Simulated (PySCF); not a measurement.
## Computed spin Hamiltonian

Species: C6H9O (doublet state).
Geometry (GFN2-xTB, Å), atoms numbered from 1 in this order:
```
atom  x, y, z in Å
C1     3.181    0.132    0.439
O2     2.008    0.755   -0.045
C3     0.892    0.511    0.649
C4    -0.334    0.208    0.354
C5    -1.598    0.107    1.170
C6    -2.364   -0.300   -0.102
C7    -1.072   -0.221   -0.925
H8     3.076   -0.957    0.445
H9     3.415    0.472    1.454
H10    3.984    0.421   -0.237
H11   -1.918    1.046    1.621
H12   -1.566   -0.658    1.945
H13   -2.808   -1.292   -0.059
H14   -3.125    0.414   -0.407
H15   -0.724   -1.166   -1.340
H16   -1.056    0.539   -1.705
```

The hyperfine couplings belong to this conformer and change with its torsions.

Identity: `C1CCC1=[C]OC` [radical].

Method: PySCF, UKS B3LYP, pcH-1 on C H O, non-relativistic, mean-field spin-orbit, GIAO. Isolated species at its GFN2-xTB geometry (one conformer only). Couplings are sensitive to structure, and on GFN2-xTB geometries they can be far from those on DFT ones. Stability of the SCF solution: not tested.

* g1, g2, g3: 2.00181, 2.00206, 2.00351
* g_iso: 2.00246
* Form of g: close to axial: the two nearest values differ by 15 % of g3 − g1
* ⟨S²⟩: 0.7566 (exact 0.7500)
* α and β electrons: 27, 26

Hyperfine couplings atom by atom, in G; T1 to T3 are the principal values of the dipolar part (MHz turned into gauss with g_iso; 10 G = 1 mT):

```
atom  isotope  a_iso     T1     T2    T3  Mulliken spin population
  C1      13C    5.4   -0.8   -0.4   1.2                     -0.01
  O2      17O   -7.1  -21.8   10.7  11.1                      0.12
  C3      13C  123.0  -25.1  -18.5  43.6                      0.86
  C4      13C   20.2   -6.1   -1.4   7.5                     -0.10
  C5      13C   14.3   -1.0   -0.7   1.7                      0.03
  C6      13C   -1.2   -0.2   -0.1   0.3                      0.00
  C7      13C   20.9   -3.0   -2.9   5.9                      0.09
  H8       1H    3.0   -1.5   -1.1   2.6                      0.00
  H9       1H    2.7   -1.9   -1.3   3.2                      0.02
 H10       1H   -0.8   -1.2   -0.9   2.1                      0.00
 H11       1H   -3.2   -1.1   -0.7   1.8                      0.00
 H12       1H   -0.8   -1.0   -0.7   1.7                      0.00
 H13       1H    0.3   -0.4   -0.3   0.7                      0.00
 H14       1H    0.3   -0.4   -0.3   0.7                      0.00
 H15       1H   -4.5   -1.7   -0.5   2.2                     -0.01
 H16       1H   -2.0   -1.7   -0.1   1.8                      0.00
```

Largest spin populations (Mulliken): C3 (+0.86), O2 (+0.12), C4 (-0.10) and C7 (+0.09). C3 is the only atom above +0.15.

Axes: g1 points within 3° of the O2–C3 bond.

Under fast tumbling the dipolar parts average out, and these isotropic splittings remain: 2 × 1H (H15/H16, I = 1/2, 3 lines) with 0.33 mT, 2 × 1H (H11/H12, I = 1/2, 3 lines) with 0.20 mT, 3 × 1H (H8/H9/H10, I = 1/2, 4 lines) with 0.16 mT and 2 × 1H (H13/H14, I = 1/2, 3 lines) with 0.03 mT.

Nuclei that the bonding pattern makes equivalent are averaged, as if the motion that swaps them (rotation, inversion, ring flip) were fast. The three 1H nuclei of mean +4.6 MHz run from -2.3 to 8.4 MHz in the frozen geometry. The 1H value of -9.1 MHz is a mean of couplings from -12.5 to -5.7 MHz in this one geometry, not an average over conformers. The 1H value of -5.5 MHz is a mean of couplings from -8.8 to -2.2 MHz in this one geometry, not an average over conformers.

The 13C coupling of C3 (344.6 MHz) shows only in satellite lines or after enrichment, since that isotope makes up about 1.07 % of natural carbon.

The 17O coupling of O2 (-20.0 MHz) shows only in satellite lines or after enrichment, since that isotope makes up about 0.038 % of natural oxygen.

Hardware: one thread of an Arm Neoverse V2, no GPU (shared host). Cost: 50 s (grids of density and orbitals included), 0.97 GiB resident at most.
